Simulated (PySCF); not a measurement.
**Po (polonium, neutral): wB97M-V calculation**

Configuration: [Xe] 4f14 5d10 6s1 6p5, high-spin 3P determinant (an excited configuration). All numbers are calculated (PySCF 2.14, the spin-free X2C one-electron Hamiltonian (Gaussian nucleus), in x2c-TZVPPall (11s7p6d3f, 83 functions)).

- Total energy: -22196.05 hartree
- One-electron energy: -30314.32 hartree
- Hartree (Coulomb) energy: 8529.31 hartree
- Exchange-correlation energy: -411.04 hartree
- ⟨S²⟩: 2.0079
- ⟨L²⟩: 2.017
- Sum of ⟨r⟩: 51.28 bohr
- Sum of ⟨r²⟩: 77.75 bohr²
- Traceless quadrupole moment −½Σ⟨3z² − r²⟩ along its main axis: 3.29 e·bohr²
- Langevin diamagnetic susceptibility: -61.6 ×10⁻⁶ cm³/mol
- Time after the integrals: of the order of 16 core-seconds

```csv
shell,electrons,mean orbital energy (eV),spread (eV),"rms radius, mean of both spins (bohr)"
1s α,1,-93049.2,0,0.0175
1s β,1,-93049.1,0,0.0175
2s α,1,-16842.8,0,0.0706
2s β,1,-16842.8,0,0.0706
2p α,3,-14445.0,0.045,0.0654
2p β,3,-14445.0,0.012,0.0654
3s α,1,-4111.9,0,0.180
3s β,1,-4111.9,0,0.180
3p α,3,-3422.4,0.097,0.183
3p β,3,-3422.3,0.064,0.183
3d α,5,-2703.6,0.085,0.168
3d β,5,-2703.5,0.064,0.168
4s α,1,-970.64,0,0.393
4s β,1,-970.55,0,0.393
4p α,3,-742.23,0.198,0.420
4p β,3,-742.15,0.149,0.420
4d α,5,-473.57,0.197,0.445
4d β,5,-473.50,0.161,0.445
4f α,7,-183.47,0.214,0.468
4f β,7,-183.39,0.176,0.468
5s α,1,-181.69,0,0.860
5s β,1,-181.46,0,0.860
5p α,3,-116.23,0.435,0.976
5p β,3,-116.01,0.310,0.976
5d α,5,-40.086,0.563,1.26
5d β,5,-39.617,0.349,1.26
6s α,1,-22.989,0,2.20
6p α,3,-9.979,0.981,2.93
6p β,2,-8.212,0,2.93
```

Spin-orbit coupling, absent here, splits the open shell strongly.

Densities and radii are taken from the X2C orbitals without a picture-change correction, which distorts them close to the nucleus.
